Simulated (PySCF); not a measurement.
## Computed structure and properties of [Gd(OCH3)2]+

System: [Gd(OCH3)2]+ (singlet in the valence; each metal's 4f electrons, 7 of them, lie in its core potential, out of spins and levels); start: displaced along the imaginary mode (Cs). Method: PySCF 2.14.0, RKS TPSS, Gd lcecp-1-SVP with ECP53, O def2-SVP, C def2-SVP, H def2-SVP; non-relativistic Hamiltonian with scalar-relativistic core potentials where named; density fitting; no spin-orbit coupling.

Input of the relaxation:

```python
mol = gto.M(atom='''
Gd    -0.02867    -0.05770     0.00000
O      0.04985     0.10034     2.04603
C      0.09531     0.19185     3.46858
H     -0.93070     0.21479     3.87934
H      0.62540    -0.68364     3.88700
H      0.62540     1.11318     3.77722
O      0.04985     0.10034    -2.04603
C      0.09531     0.19185    -3.46858
H     -0.93070     0.21479    -3.87934
H      0.62540     1.11318    -3.77722
H      0.62540    -0.68364    -3.88700''',
    basis={'Gd': 'lcecp-1-SVP', 'O': 'def2-SVP', 'C': 'def2-SVP', 'H': 'def2-SVP'},
    ecp={'Gd': 'lcecp-1-SVP'},
    charge=1, spin=0)
mf = dft.RKS(mol, xc='TPSS')
mf.grids.atom_grid = (50, 194)  # f atoms: unpruned, at least (60, 302)
mf = mf.density_fit()  # fitting sets: Gd AutoAux, O def2-universal-JKFIT, C def2-universal-JKFIT, H def2-universal-JKFIT
mf.conv_tol = 1e-08; mf.max_cycle = 55
mf.kernel(dm0)  # dm0: converged density of the start geometry
# quasi-Newton relaxation in Cartesian coordinates to a largest gradient under 0.00045 Eh/bohr, steps kept in the point group
```

Run from Python with OMP_NUM_THREADS=2; the lines above give its settings. Where DIIS fails, smearing, a level shift and second-order steps follow.
It took 3.1 min on 2 threads of Arm Neoverse V2, on a shared host, from the converged density of the start.

Course of the relaxation:

```json
{"step": "0", "energy above end (eV)": "0.5797", "largest force component within the symmetry (eV/Å)": "0.131"}
{"step": "1", "energy above end (eV)": "0.5710", "largest force component within the symmetry (eV/Å)": "0.183"}
{"step": "2", "energy above end (eV)": "0.5351", "largest force component within the symmetry (eV/Å)": "0.414"}
{"step": "3", "energy above end (eV)": "0.4840", "largest force component within the symmetry (eV/Å)": "0.545"}
{"step": "4", "energy above end (eV)": "0.4092", "largest force component within the symmetry (eV/Å)": "0.542"}
{"step": "5", "energy above end (eV)": "0.3315", "largest force component within the symmetry (eV/Å)": "0.341"}
{"step": "6", "energy above end (eV)": "0.2641", "largest force component within the symmetry (eV/Å)": "0.898"}
{"step": "7", "energy above end (eV)": "0.2353", "largest force component within the symmetry (eV/Å)": "0.493"}
{"step": "18", "energy above end (eV)": "0.0048", "largest force component within the symmetry (eV/Å)": "0.053"}
{"step": "19", "energy above end (eV)": "0.0031", "largest force component within the symmetry (eV/Å)": "0.033"}
{"step": "20", "energy above end (eV)": "0.0014", "largest force component within the symmetry (eV/Å)": "0.020"}
{"step": "21", "energy above end (eV)": "0.0002", "largest force component within the symmetry (eV/Å)": "0.027"}
{"step": "22", "energy above end (eV)": "0.0000", "largest force component within the symmetry (eV/Å)": "0.018"}
{"step": "23", "energy above end (eV)": "0.0000", "largest force component within the symmetry (eV/Å)": "0.010"}
```
(The steps between are left out.)

Relaxed geometry (Cs):

```xyz
11

Gd   -0.7161   -1.5821    0.0000
O    -0.2465   -0.5511    1.6408
C     0.1814    0.3816    2.6288
H    -0.6940    0.7489    3.1921
H     0.8754   -0.1162    3.3281
H     0.6927    1.2356    2.1520
O    -0.2465   -0.5511   -1.6408
C     0.1814    0.3816   -2.6288
H    -0.6940    0.7489   -3.1921
H     0.6927    1.2356   -2.1520
H     0.8754   -0.1162   -3.3281
```

```
      contact      Å
Gd1–O2 (OCH3)  1.994
Gd1–O7 (OCH3)  1.994
```

On the finer grid (75, 302):

```json
{"HOMO": "-10.63 eV", "LUMO": "-7.11 eV", "Dipole about the centre of mass": "2.77 D", "Set of Mulliken populations of Gd1 outside the core potential": "s 2.11, p 6.14, d 1.34, f 0.07", "D3(BJ) dispersion energy (not in the energies)": "-0.235 eV"}
```

| atom | Mulliken (e) | Löwdin (e) | spin (e) |
| --- | --- | --- | --- |
| Gd1 | 1.34 | 1.08 | 0.00 |
| O2 | -0.51 | -0.25 | 0.00 |
| C3 | 0.16 | 0.11 | 0.00 |
| H4 | 0.06 | 0.04 | 0.00 |
| H5 | 0.06 | 0.03 | 0.00 |
| H6 | 0.06 | 0.03 | 0.00 |
| O7 | -0.51 | -0.25 | 0.00 |
| C8 | 0.16 | 0.11 | 0.00 |
| H9 | 0.06 | 0.04 | 0.00 |
| H10 | 0.06 | 0.03 | 0.00 |
| H11 | 0.06 | 0.03 | 0.00 |

The 4f levels lie in the core potential and are missing. Their spin isn't counted.

No frequency check is given for this geometry.

Taking off one OCH3 (charge -1, singlet; the rest: singlet) in vacuum, both parts rigid, costs 16.21 eV; the small basis without counterpoise inflates it. Most of it is the attraction of opposite charges; other ways to part are cheaper, and one spin state was tried for the rest.

Rigid scan of OCH3 along the line from its metal:

```json
{"distance to O2 (Å)": "1.69", "energy (eV)": "1.764"}
{"distance to O2 (Å)": "1.79", "energy (eV)": "0.672"}
{"distance to O2 (Å)": "1.89", "energy (eV)": "0.144"}
{"distance to O2 (Å)": "1.99", "energy (eV)": "0.000"}
{"distance to O2 (Å)": "2.09", "energy (eV)": "0.109"}
{"distance to O2 (Å)": "2.19", "energy (eV)": "0.378"}
{"distance to O2 (Å)": "2.39", "energy (eV)": "1.161"}
{"distance to O2 (Å)": "2.69", "energy (eV)": "2.461"}
{"distance to O2 (Å)": "3.09", "energy (eV)": "3.882"}
```

One start shape was tried, so this needn't be the lowest isomer.

An lcecp potential fixes the number of 4f electrons, so in runs with it no electron can move into or out of that shell.
